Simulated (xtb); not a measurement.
CH10N2Si3, SMILES N1[Si@H]([SiH2][Si@H]1C)N. All values are semi-empirical tight-binding results from xtb (GFN2-xTB unless named), good for trends rather than for accurate numbers. Geometry: GFN2-xTB. The structure was generated by enumeration; whether it is a known compound was not checked. The values are those of a single conformer.

Optimised geometry:

```xyz
16

C      2.5274    -0.6516     1.0863
Si     1.2490    -0.7708    -0.3186
N     -0.3532    -1.1376     0.2806
Si    -1.5467     0.0904    -0.0806
N     -2.0386     0.8354     1.4031
Si     0.2212     1.1552    -1.1375
H      2.6061    -1.5866     1.6348
H      3.5139    -0.4166     0.6977
H      2.2568     0.1238     1.7970
H      1.6885    -1.8667    -1.2069
H     -0.5636    -1.9688     0.8099
H     -2.6704    -0.5667    -0.7785
H     -2.6498     1.6339     1.3582
H     -2.3212     0.2401     2.1665
H      0.1226     1.3087    -2.5978
H      0.6662     2.4782    -0.6713
```
Charge 0, spin multiplicity 1.

```json
{
 "orbital_gap": "3.69 eV",
 "dipole_moment": "1.55 D",
 "zero_point_energy": "69.3 kcal/mol",
 "G − E(el) at 298.15 K (modified RRHO)": "47.0 kcal/mol",
 "static polarisability (D4 model)": "110.6 bohr³",
 "solvation energy, GFN2-xTB/ALPB(water)": "-2.5 kcal/mol",
 "solvation energy, GFN2-xTB/ALPB(toluene)": "-3.0 kcal/mol"
}
```

Problem. Give the atomic charges and the Wiberg bond orders between heavy atoms. (An estimate is asked for; the answer gives what the named calculation found.)

Solution. charges (e) C1 -0.20, Si2 0.41, N3 -0.49, Si4 0.43, N5 -0.42, Si6 0.29, H7 0.02, H8 0.01, H9 0.02, H10 -0.11, H11 0.11, H12 -0.11, H13 0.14, H14 0.14, H15 -0.14, H16 -0.11. Bond orders C1–Si2 0.88, Si2–N3 1.07, N3–Si4 1.03, Si4–N5 1.11, Si2–Si6 0.83, Si4–Si6 0.81.
